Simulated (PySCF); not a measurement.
## Bonding in `C#CC1(C=C)CSC1`

C7H8S.
Numbering: `[CH:1]#[C:2][C:3]1([CH:4]=[CH2:5])[CH2:6][S:7][CH2:8]1` (hydrogens: H9 on C1; H10 on C4; H11, H12 on C5; H13, H14 on C6; H15, H16 on C8)

Cartesian coordinates in Å at the GFN2-xTB level; atoms count from 1:
```
atom  x, y, z in Å
C1    -1.8314   -1.8507    0.6575
C2    -1.0961   -0.9752    0.3040
C3    -0.2171    0.0985   -0.1268
C4     1.0820   -0.5237   -0.5636
C5     2.1364   -0.6885    0.2120
C6    -0.1208    1.2117    0.9361
S7    -1.1603    2.3570   -0.0404
C8    -0.8892    0.9737   -1.2051
H9    -2.4709   -2.6206    0.9716
H10    1.0825   -0.8766   -1.5866
H11    3.0335   -1.1613   -0.1488
H12    2.1490   -0.3672    1.2402
H13    0.8830    1.6141    1.0582
H14   -0.5551    0.9710    1.9037
H15   -0.2162    1.2680   -2.0094
H16   -1.8170    0.5789   -1.6139
```

Bond orders from the PBE0/pcSseg-1 density (PySCF). The structure is a single GFN2-xTB conformer in the gas phase; no vibrational or solvent corrections.

Task: Where do the orders between heavy atoms depart from those drawn in the SMILES?

Result: The largest departure is 0.498, at C1–C2 (drawn triple, 2.502). Drawn single, order below 0.88: C2–C3 (0.835). Drawn double or triple, more than 0.30 short of the drawn order: C1–C2 (2.502).

Task: Give the Mayer order of every bond between heavy atoms, beside its length.

Result: 
```csv
bond,drawn as,length (Å),Mayer order
C1–C2,triple,1.197,2.502
C2–C3,single,1.453,0.835
C3–C4,single,1.505,1.017
C4–C5,double,1.319,1.993
C3–C6,single,1.542,0.994
C6–S7,single,1.829,1.009
S7–C8,single,1.829,1.008
C8–C3,single,1.543,0.985
```

Bonds between the same two heavy elements. C–C: lowest C2–C3 (0.835, 1.453 Å), highest C1–C2 (2.502, 1.197 Å); in 3 of the 15 pairs the longer bond (by over 0.003 Å) has the higher order (by 0.02 or more). C–S: all 2 within 0.02 of one another (1.008 to 1.009).

Task: And the bonds to hydrogen?

Result: C–H: 0.93 to 1.15 (8 bonds).

Task: Sum the orders of all bonds at each heavy atom with more than one neighbour and set the sums beside the valence in the SMILES.

Result: C1 3.656 (drawn 4), C2 3.337 (drawn 4), C3 3.831 (drawn 4), C4 3.968 (drawn 4), C5 3.887 (drawn 4), C6 3.874 (drawn 4), S7 2.017 (drawn 2), C8 3.872 (drawn 4). Orders between atoms that aren't bonded are not in these sums.

Mayer orders depend on the basis set.

Timing: the PBE0/pcSseg-1 NMR shielding run behind this (16 atoms in its input) took 27 s (wall time) on one thread (processor not recorded).
